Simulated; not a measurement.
Reaction (formal exchange of groups at the In–O bond): `CC[O][InH2]` + `CCC(Cl)Cl` → `Cl[CH](Cl)[InH2]` + `CCOCC`

Program: an electronic-structure code. Geometries: PBE0-D4/def2-TZVP. ΔE: electronic, gas phase. CCSD(T)/CBS is the MP2 limit (def2-TZVPP, def2-QZVPP) plus CCSD(T) − MP2 in def2-TZVPP, frozen cores. DFT in def2-TZVPP. def2 core potentials past Kr. For In outer-core shells are correlated without core-valence functions, which leaves a few kJ/mol of doubt a bond. One conformer a species, not always the lowest.

```csv
level,ΔE (kJ/mol)
revPBE-D4,98.9
r2SCAN-D4,100.3
PBE,93.3
CCSD/CBS(def2),101.6
```

Problem. What does CCSD(T)/CBS give? (Estimate.)

Solution. Computed: +103.4 kJ/mol. The listed levels differ from it by -4.5, -3.1, -10.1, -1.8 kJ/mol.

Largest T1 diagnostic among the species: 0.016.

In def2-TZVPP, CCSD(T) changes the Hartree–Fock value by +9.8 kJ/mol (the triples alone add +1.8 kJ/mol) and MP2 changes it by +16.1 kJ/mol. The D4 term adds +5.4 kJ/mol with B3LYP and +2.7 kJ/mol with PBE0; it sums over pairs of atoms, weighted by their polarisabilities, and B3LYP, whose exchange is more repulsive, gets the larger term. Leaving LDA and LC-ωPBE aside and taking each functional with its dispersion term where it has one, the values, not all of them listed here, spread over 9.9 kJ/mol, from HSE06-D4 to B97M-V. LDA lies +6.0 kJ/mol from PBE without D4.

B3LYP here is the variant with VWN-RPA as its local correlation; programs differ in this.

CCSD(T)/CBS has its own doubt, a few kJ/mol and more with outer-core shells, so smaller differences from it don't rank the levels.

Wall times of runs on species here (7 to 15 atoms): revPBE-D4/def2-TZVPP single point (4 runs), 1.3 to 3.1 s each; PBE0-D4/def2-TZVP vibrational analysis (4 runs), 1.9 to 5.3 min each. They ran on 2 to 4 threads of Arm Neoverse V1 or Intel Xeon 6975P-C (where recorded). Some hosts were shared with other jobs. The program was a development build.
